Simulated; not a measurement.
Ge₂C₄. Total charge 0; singlet. Geometry r2SCAN-D4/def2-SVP, basis def2-TZVP.

```xyz
6

Ge   -0.809   -0.481   -1.106
Ge   -1.804   -0.854    1.209
C     1.122    0.542   -0.548
C    -0.133    0.019    1.475
C     0.801    0.306   -1.782
C     0.824    0.468    0.753
```

```csv
run,HOMO (eV),LUMO (eV)
A,-5.95,-3.75
B,-5.62,-3.87
C,-5.05,-4.43
D,-5.25,-4.43
E,-5.81,-3.72
```

B3LYP takes the VWN-RPA correlation. Another isomer (singlet) lies 0.47 eV lower at PBE0-D4/def2-TZVP; other spin states weren't run for this one.

Question: The runs used B3LYP, PBE, PBE0, r2SCAN, r2SCAN0. Estimate which is which.

Answer: A r2SCAN0 (25 % exact exchange); B B3LYP (20 % exact exchange); C PBE (0 % exact exchange); D r2SCAN (0 % exact exchange); E PBE0 (25 % exact exchange). Exact exchange lowers occupied and raises empty levels; among semilocal functionals meta-GGAs tend to open the gap a little, and such runs are hard to tell apart. The gap grows from 0.62 eV (PBE) to 2.21 eV (r2SCAN0). The restricted singlet is unstable towards broken spin symmetry in Hartree–Fock (as tested in another run); at r2SCAN0-D4/def2-TZVP, B3LYP-D4/def2-TZVP, PBE-D4/def2-TZVP, r2SCAN-D4/def2-TZVP and others this wasn't settled.

Wall-clock times with 6 atoms in the input: PBE-D4/def2-TZVP single point, 3.1 s; B3LYP-D4/def2-TZVP single point, 4.6 s; PBE0-D4/def2-TZVP single point, 6 s; r2SCAN-D4/def2-TZVP single point, 6 s; r2SCAN0-D4/def2-TZVP single point, 8 s. They ran on 4 threads of Arm Neoverse V2. This isn't a like-for-like benchmark. The hosts were shared, so the times are rough. The program was a development build.
